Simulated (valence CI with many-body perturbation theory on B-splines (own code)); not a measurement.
Level structure of Cf92+

Calculated by valence CI with perturbative core correlation (CI+MBPT): four valence electrons over a frozen Dirac-Fock core [He], a basis of 11 s, 11 p, 10 d, 8 f, 5 g, 2 h functions for each j, with the one-electron correlation potential Σ1, the two-electron term Σ2, the three-electron term Σ3, Breit, model QED; selected CI, second order for the rest, scaled by the run's own slope (own B-spline code, finite nucleus).

The last digits are not significant, and no measured levels were compared; by estimate large intervals hold to a few tenths of a per cent, small ones and those within an open d or f shell to about a per cent. Among the levels kept, up to 990 cm⁻¹ of a level comes from second order outside the variational space, and about a tenth of that is noise between levels of different J, which matters for small intervals.

Levels 136 to 160 of 160, with energies above the lowest level, (2s^2 2p1/2^2) J=0. "Leading %" is the weight of the configuration and term that name the level; weights of strongly mixed levels are sums over their largest components and can fall short. In the jj column 3d3/2^4 stands for four electrons in 3d with j = 3/2. Lifetimes count E1, E2, E3, M1 and M2 decay at the calculated energies, and are blank where another channel may lead or the interval is too uncertain; long ones can be off by a factor of two.

| No. | Configuration | Term | J | E (× 10³ cm⁻¹) | Leading % | Lifetime | Second component | Leading jj |
| --- | --- | --- | --- | --- | --- | --- | --- | --- |
| 136 | 2p3 3p | 3P | 1 | 235800 | 30 | 662 as | 24 % 2p3 3p 1P | 2p1/2^2 2p3/2 3p3/2 (90 %) |
| 137 | 2s 2p2 3d | 3F | 4 | 235910 | 46 | 483 as | 29 % 2s 2p2 3d 3G | 2s 2p1/2 2p3/2 3d5/2 (98 %) |
| 138 | 2s 2p2 4d | 3D | 2 | 235970 | 10 | 365 as | 8 % 2s 2p2 3d 3P | 2s 2p1/2^2 4d3/2 (50 %) |
| 139 | 2s 2p2 3d | 3D | 3 | 235970 | 26 | 768 as | 15 % 2s 2p2 3d 3F | 2s 2p1/2 2p3/2 3d5/2 (76 %) |
| 140 | 2s 2p2 4d | 3D | 1 | 236000 | 45 | 1.12 fs | 31 % 2s 2p2 4d 5F | 2s 2p1/2^2 4d3/2 (96 %) |
| 141 | 2s 2p2 3d | 3P | 2 | 236020 | 23 | 275 as | 9 % 2s 2p2 3d 3F | 2s 2p1/2 2p3/2 3d5/2 (48 %) |
| 142 | 2s 2p2 3d | 1F | 3 | 236060 | 42 | 141 as | 33 % 2s 2p2 3d 3F | 2s 2p1/2 2p3/2 3d5/2 (99 %) |
| 143 | 2s 2p2 3d | 3P | 1 | 236090 | 41 | 210 as | 22 % 2s 2p2 3d 3S | 2s 2p1/2 2p3/2 3d5/2 (95 %) |
| 144 | 2s 2p2 3d | 3D | 2 | 236140 | 35 | 220 as | 22 % 2s 2p2 3d 1D | 2s 2p1/2 2p3/2 3d5/2 (87 %) |
| 145 | 2p3 3p | 3P | 2 | 236210 | 20 | 277 as | 15 % 2s 2p2 3d 3P | 2p1/2^2 2p3/2 3p3/2 (61 %) |
| 146 | 2p3 3p | 3P | 0 | 236480 | 66 | 789 as | 31 % 2p3 3p 1S | 2p1/2^2 2p3/2 3p3/2 (97 %) |
| 147 | 2p3 3d | 3D° | 2 | 236620 | 32 | 1.18 fs | 19 % 2p3 3d 3F° | 2p1/2^2 2p3/2 3d3/2 (98 %) |
| 148 | 2p3 3d | 3F° | 3 | 236660 | 25 | 2.58 fs | 21 % 2p3 3d 3G° | 2p1/2^2 2p3/2 3d3/2 (94 %) |
| 149 | 2p3 3d | 3D° | 1 | 236770 | 36 | 589 as | 27 % 2p3 3d 3P° | 2p1/2^2 2p3/2 3d3/2 (99 %) |
| 150 | 2p3 3d | 3P° | 0 | 236860 | 66 | 3.16 fs | 23 % 2p3 3d 5D° | 2p1/2^2 2p3/2 3d3/2 (99 %) |
| 151 | 2s 2p2 4d | 3D | 3 | 237310 | 40 | 436 as | 15 % 2s 2p2 4d 5D | 2s 2p1/2^2 4d5/2 (100 %) |
| 152 | 2s 2p2 4d | 3D | 2 | 237380 | 26 | 430 as | 23 % 2s 2p2 4d 3F | 2s 2p1/2^2 4d5/2 (100 %) |
| 153 | 2s 2p2 4f | 3F° | 2 | 237460 | 47 | 874 as | 30 % 2s 2p2 4f 5G° | 2s 2p1/2^2 4f5/2 (99 %) |
| 154 | 2s 2p2 4f | 3F° | 3 | 237480 | 28 | 800 as | 15 % 2s 2p2 4f 3G° | 2s 2p1/2^2 4f5/2 (95 %) |
| 155 | 2s 2p2 4f | 3F° | 4 | 238020 | 41 | 1.01 fs | 16 % 2s 2p2 4f 5D° | 2s 2p1/2^2 4f7/2 (99 %) |
| 156 | 2s 2p2 4f | 3F° | 3 | 238050 | 27 | 936 as | 21 % 2s 2p2 4f 3G° | 2s 2p1/2^2 4f7/2 (100 %) |
| 157 | 2p3 3d | 3F° | 4 | 239610 | 52 | 2.98 fs | 22 % 2p3 3d 5D° | 2p1/2^2 2p3/2 3d5/2 (98 %) |
| 158 | 2p3 3d | 3D° | 2 | 239740 | 33 | 268 as | 22 % 2p3 3d 1D° | 2p1/2^2 2p3/2 3d5/2 (99 %) |
| 159 | 2p3 3d | 3D° | 3 | 239910 | 48 | 123 as | 14 % 2p3 3d 1F° | 2p1/2^2 2p3/2 3d5/2 (98 %) |
| 160 | 2p3 3d | 1P° | 1 | 240090 | 31 | 180 as | 28 % 2p3 3d 3P° | 2p1/2^2 2p3/2 3d5/2 (99 %) |

The calculation behind this needed 94 s on one thread of Arm Neoverse V1. The host was shared with other jobs.
